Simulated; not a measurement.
The magnesium ion Mg5+, configuration 1s1.5 2s2 2p3 3p0.5 (fractional occupations, a model configuration). Method: Dirac Kohn-Sham, PBE, spin-unpolarised, spherical densities, finite nucleus; open shells fill j = l - 1/2 first; Fermi nuclear charge, rms radius 3.057 fm; computed with a radial shooting solver on a logarithmic mesh with Libxc functionals.

Radial electron density D(r) = 4 pi r^2 rho(r):

r (bohr)  D(r) (e/bohr)
0.004173         0.1783
0.004668         0.2202
0.005263         0.2757
0.005886         0.3395
0.006584         0.4173
0.007364         0.5119
0.008303         0.6356
0.009287         0.7759
0.01039          0.9445
0.01171           1.162
0.0131            1.405
0.01465           1.692
0.01639           2.028
0.01848           2.449
0.02067           2.904
0.02312           3.423
0.02607           4.050
0.02916           4.700
0.03261           5.407
0.03648           6.160
0.04113           6.997
0.046             7.783
0.05145           8.539
0.05801           9.273
0.06489           9.842
0.07258           10.25
0.08118           10.46
0.09153           10.44
0.1024            10.16
0.1145            9.650
0.1291            8.902
0.1444            8.090
0.1615            7.274
0.1807            6.566
0.2037            6.053
0.2278            5.888
0.2548            6.060
0.2873            6.577
0.3214            7.259
0.3595            7.969
0.4021            8.523
0.4533            8.752
0.5071            8.509
0.5672            7.806
0.6395            6.630
0.7153            5.305
0.8               3.955
0.8948            2.753
1.009             1.757
1.128             1.130
1.262            0.7542
1.423            0.5412
1.592            0.4334
1.78             0.3533
1.991            0.2738
2.245            0.1876
2.511            0.1162
2.809           0.06245
3.167           0.02687
3.543           0.01016
3.963          0.003147
4.432         0.0007834
4.997         0.0001351

D(r) has 2 maxima, at r = 0.0852, 0.453 bohr, and minima at 0.228 bohr, inside which lie 1.65 electrons.

Time and hardware: the calculation behind this took 0.08 s of wall time on one thread of Arm Neoverse N1. The host was shared, so the time is rough.
